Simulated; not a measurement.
Task: Charge is removed step by step from the 3d down level of Rb3+, starting from [Ar] 3d(up 5, down 5) 4s2 4p4. Calculated with a radial shooting solver on a logarithmic mesh with Libxc functionals: scalar-relativistic Kohn-Sham, r2SCAN, spin-polarised, spherical densities, finite nucleus; open shells are filled with parallel spins first (spin-orbit coupling, left out, can overturn this in heavy ions); meta-GGA in the generalised Kohn-Sham scheme; Fermi nuclear charge, rms radius 4.2036 fm. At the starting occupation the eigenvalue is -140.94 eV. Estimate the energy to remove one whole electron from this level, the eigenvalue at the end, and how far E(n) bends from a straight line.

Result: Delta-SCF 156.21 eV; final eigenvalue -171.92 eV; the deviation from the straight line is -3.873 eV at 0.5 electron removed, the largest on the grid computed. Slater's transition state (half an electron removed) gives 156.18 eV. Integrating minus the eigenvalue over the occupation (Janak's theorem) gives 156.26 eV. In this scalar-relativistic scheme the density is built from large components alone, so the theorem holds only approximately. The mean slope of the eigenvalue, de/dn, is 31.0 eV per electron.

Time and hardware: 5 timed runs behind this needed 0.16 s of wall time each, on one thread (processor not recorded).
